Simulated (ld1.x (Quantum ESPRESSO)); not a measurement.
**Nd (Z = 60) PAW: all-electron and pseudo phase curves**

ld1.x (Quantum ESPRESSO) 7.5 input, shortened:

```
&input
   title='Nd', zed=60., rel=1, dft='PBE', iswitch=3,
   config='[Xe] 4f3 5d1 6s2 6p0'
 /
 &inputp
   pseudotype=3, lpaw=.true., tm=.true., lloc=-2, rcloc=2.05,
   nlcc=.true., rcore=2.20,
   which_augfun='BESSEL', rmatch_augfun=1.95
 /
6
5S  1  0   2.00   0.00  2.20  2.40  0.0
6S  2  0   2.00   0.00  2.20  2.40  0.0
5P  2  1   6.00   0.00  2.20  2.30  0.0
6P  3  1   0.00   0.00  2.20  2.30  0.0
5D  3  2   1.00   0.00  2.10  2.25  0.0
5D  3  2   0.00   1.70  2.10  2.25  0.0
 &test
   configts(1)='5s2 5p6 5d1 6s2 6p0'
 /
```

The phase is arctan(r·u′/u) with u = r·R(r), unwrapped; energies in Ry, scanned from -5 to 5 Ry. A pole is an energy at which the radial function vanishes at the test radius. The pseudo phase is shifted by a multiple of π to meet the all-electron one at the reference energy, and phase errors are pseudo minus all-electron; the curves can meet again beyond the range given. Levels narrower than the energy grid can be missing from the lists of poles.

Question: For each channel, where are the poles, and over which energies does the pseudopotential scatter like the atom?

Answer:

```tsv
channel	radius (bohr)	reference energy (Ry)	poles, all-electron	poles, pseudo	unbroken range about the reference energy with phases within 0.05 rad	phase error 1 Ry above the reference energy (rad)
s	2.58	-0.28	-2.98, 4.85	-2.98, 3.78	below 3.4	-0.007
p	2.58	-0.10	-1.32	-1.32, 1.27	below 0.8	+0.077
d	2.58	-0.21	1.21	1.21	below 4.6	+0.000
```

The ghost test of this file was not conclusive. Its overlap operator is not positive definite in a basis up to 400 Ry (lowest eigenvalue p -8.62), so the file is unfit for use: the generalised eigenproblem breaks down once the basis is large enough, and its test numbers describe a broken file.

Phases in the d channel:

| E (Ry) | all-electron | pseudo |
| --- | --- | --- |
| -5.00 | 1.388 | 1.388 |
| -4.48 | 1.376 | 1.376 |
| -3.96 | 1.361 | 1.361 |
| -3.44 | 1.342 | 1.342 |
| -2.92 | 1.317 | 1.317 |
| -2.40 | 1.281 | 1.281 |
| -1.88 | 1.224 | 1.224 |
| -1.36 | 1.119 | 1.119 |
| -0.84 | 0.853 | 0.852 |
| -0.32 | -0.187 | -0.187 |
| 0.20 | -1.197 | -1.197 |
| 0.72 | -1.462 | -1.462 |
| 1.24 | -1.576 | -1.576 |
| 1.76 | -1.649 | -1.649 |
| 2.28 | -1.713 | -1.713 |
| 2.80 | -1.783 | -1.784 |
| 3.32 | -1.882 | -1.883 |
| 3.84 | -2.064 | -2.068 |
| 4.36 | -2.532 | -2.557 |
| 4.88 | -3.602 | -3.652 |

Time and hardware: the calculation behind this took 2.5 s of wall time on one thread (processor not recorded).
